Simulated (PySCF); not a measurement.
Gas-phase reaction: 3 CH₂FCF₃ + 2 H = 2 CHF₃ + 2 CH₃CF₃

Energies from PySCF (xtb for GFN2), thermal terms from the rigid-rotor harmonic-oscillator model, ideal gas at 1 bar. † marks an energy on the PBE0/def2-TZVP geometry and frequencies; other levels use their own. MP2 freezes the core. Open shells (unrestricted): H (multiplicity 2); the rest are closed-shell singlets. GFN2 has no spin-polarisation term. B3LYP is the form with VWN-RPA correlation. MP2 isn't extrapolated to the basis-set limit; its ΔH°(298 K) is -584.2 kJ in def2-SVP and -594.1 kJ in def2-TZVPP. The harmonic model lacks anharmonicity and excited electronic states, which grow with temperature; levels with a mode under 35 cm⁻¹ are left out. Internal rotation in CH₂FCF₃, CH₃CF₃ is treated as a harmonic vibration of one conformer, which makes the entropy rough.

| level | ΔE electronic, kJ | ΔH°(298 K), kJ | ΔS°(298 K), J/K | ΔG°(2500 K), kJ |
|---|---|---|---|---|
| B3LYP/def2-TZVP† | -656 | -616 | -86 | -308 |
| GFN2-xTB | -698 | -657 | -95 | -325 |
| MP2/def2-SVP† | -625 | -584 | -86 | -277 |
| MP2/def2-TZVPP† | -635 | -594 | -86 | -287 |
| PBE0/def2-SVP† | -635 | -594 | -86 | -287 |
| PBE0/def2-TZVP | -636 | -596 | -86 | -288 |
| r2SCAN/def2-TZVP† | -644 | -604 | -86 | -296 |
| LDA/def2-TZVP† | -667 | -627 | -86 | -320 |
| ωB97X-V/def2-TZVP† | -637 | -597 | -86 | -289 |
ΔH° is lowest at GFN2-xTB and highest at MP2/def2-SVP†. No reference value is set beside these.
